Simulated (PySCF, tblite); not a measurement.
Isomers of C7H6ClS (doublet state), one GFN2-xTB conformer each. Single-point energies are computed at B3LYP/pcH-1 (PySCF, gas phase, no added dispersion term), electronic only. GFN2-xTB treats the open shell by occupation alone, and not every SCF solution was tested for stability.

| SMILES | GFN2-xTB relative energy (kcal/mol) |
| --- | --- |
| [CH2]/C(Cl)=C\c1cccs1 | 0.0 |
| C/C(Cl)=[C]/c1cccs1 | 9.0 |

Conformers: `[CH2:1]/[C:2]([Cl:3])=[CH:4]\[c:5]1[cH:6][cH:7][cH:8][s:9]1` (doublet state) with H–C1–C2–Cl3 2° and -174°, C2–C4–C5–C6 10°.

Task: What does B3LYP/pcH-1 give for the same structures?

Result: 
```json
{"SMILES": "[CH2]/C(Cl)=C\\c1cccs1", "B3LYP/pcH-1 E (Eh)": "-1128.70699", "B3LYP/pcH-1 (kcal/mol)": "0.0", "GFN2-xTB (kcal/mol)": "0.0", "point group": "C1"}
{"SMILES": "C/C(Cl)=[C]/c1cccs1", "B3LYP/pcH-1 E (Eh)": "-1128.68706", "B3LYP/pcH-1 (kcal/mol)": "12.5", "GFN2-xTB (kcal/mol)": "9.0", "point group": "C1"}
```

Both levels put the same isomer lowest. 

Task: What happens when harmonic zero-point energies from GFN2-xTB frequencies are added?

Result: 
```csv
SMILES,ZPE (kcal/mol),electronic (kcal/mol),with ZPE (kcal/mol)
[CH2]/C(Cl)=C\c1cccs1,64.4,0.0,0.0
C/C(Cl)=[C]/c1cccs1,64.2,12.5,12.4
```

The zero-point energies span 0.2 kcal/mol. The order is unchanged.

Wall-clock times with 15 atoms in the input: PySCF (2 runs), 2.2 to 3 min each. They ran on one thread of Arm Neoverse V1 or Arm Neoverse V2. The hosts were shared with other jobs, which can slow a run.
